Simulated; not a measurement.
A set of 12 reactions (isomerisation), with CCSD(T)/CBS values in kJ/mol:

| reaction | ΔE |
| --- | --- |
| `NC(=O)[SiH3]` → `NC1O[SiH2]1` | 53.7 |
| `C[SiH2]/C(F)=C\F` → `F/C=C(\[SiH3])CF` | 19.2 |
| `C=C[SiH2]C=N` → `CC([SiH3])=C=N` | -3.9 |
| `CCCCF` → `CCC(C)F` | -18.9 |
| `[CH3][AlH][SiH2]CF` → `C[Si](C)(F)[AlH2]` | -216.5 |
| `CB(O)[SiH2][SiH3]` → `C[SiH2]OB[SiH3]` | -70.1 |
| `CO[SiH2][SiH2]O` → `O[SiH2]C[SiH2]O` | -143.1 |
| `CB(O)[SiH2][SiH3]` → `CB[SiH](O)[SiH3]` | 70.5 |
| `B/C=C/C` → `CB1CC1` | 17.5 |
| `O[SiH](O)/C=C/[SiH3]` → `O[Si@H]1C[Si@@H](O)C1` | -101.4 |
| `BNC(C)C` → `BCC(C)N` | 157.6 |
| `CC#C[S][GeH3]` → `C1=[CH][GeH2][S]C1` | -147.9 |

Computed with an electronic-structure code on PBE0-D4/def2-TZVP structures; ΔE is electronic, products minus reactants. CCSD(T)/CBS adds triple-zeta CCSD(T) − MP2 to the extrapolated MP2 energy (def2 sets, frozen cores). Double bonds are as drawn, so ΔE can hold a change between cis and trans. Functionals use def2-TZVPP. B3LYP here is the variant with VWN-RPA as its local correlation; programs differ in this. For Ge outer-core shells are correlated without core-valence functions, which leaves a few kJ/mol of doubt a bond. Scalar relativity is left out up to krypton. Each species was taken in one conformer, which may not be the lowest. Close contacts that the SMILES don't draw, and that count in the energies: F···Al 2.06 Å in `[CH3][AlH][SiH2]CF`.

Task: Give the mean, mean absolute and largest difference (level minus CCSD(T)/CBS, kJ/mol) for: PBE-D4, ωB97X-V, B2PLYP, PBE, r2SCAN, B3LYP, HF/def2-TZVPP, CCSD/def2-TZVPP, CCSD(T)/def2-TZVPP, HF/def2-QZVPP, MP2/def2-QZVPP, SCS-MP2/def2-QZVPP, MP2/CBS(def2), CCSD/CBS(def2). (Best estimate.)

Result: The calculation gave: 
```tsv
level	mean	mean absolute	largest
PBE-D4	3.8	12.8	29.5
ωB97X-V	-0.8	5.8	-15.0
B2PLYP	3.9	7.0	20.1
PBE	5.1	13.4	28.3
r2SCAN	-0.6	8.9	-27.1
B3LYP	7.7	10.4	27.2
HF/def2-TZVPP	6.7	17.0	38.9
CCSD/def2-TZVPP	1.6	2.4	7.0
CCSD(T)/def2-TZVPP	2.2	2.8	5.4
HF/def2-QZVPP	6.3	17.5	39.2
MP2/def2-QZVPP	-5.2	6.7	-14.5
SCS-MP2/def2-QZVPP	-0.8	4.8	-12.8
MP2/CBS(def2)	-6.0	7.0	-15.3
CCSD/CBS(def2)	-0.6	2.0	-4.6
```

The largest T1 diagnostic in the set is 0.016, for `NC(=O)[SiH3]` (customary mark 0.02).

CCSD(T)/CBS is a level of theory with its own doubt, and the functionals carry their triple-zeta basis error, so these figures describe this set and don't rank the functionals.

Wall-clock times of runs on species here (9 to 15 atoms): PBE-D4/def2-TZVPP single point (23 runs), 1.1 to 63 s each on 2 to 4 threads, plus one NVIDIA H100 GPU for 4 of the runs; wB97X-V/def2-TZVPP single point (23 runs), 2.8 to 22 s each on 2 to 4 threads, plus one NVIDIA H100 GPU for 4 of the runs; PBE0-D4/def2-TZVP relaxation (23 runs), 13 s to 3 min each on 2 to 4 threads, plus one NVIDIA H100 GPU for 4 of the runs; CCSD(T)/def2-TZVPP single point (23 runs), 4.4 s to 17 min each on 2 to 4 threads, plus one NVIDIA H100 GPU for 4 of the runs. They ran on various AMD EPYC, Arm Neoverse and Intel Xeon processors (where recorded). Some hosts and some GPUs were shared, so the times are rough. The program was a development build.
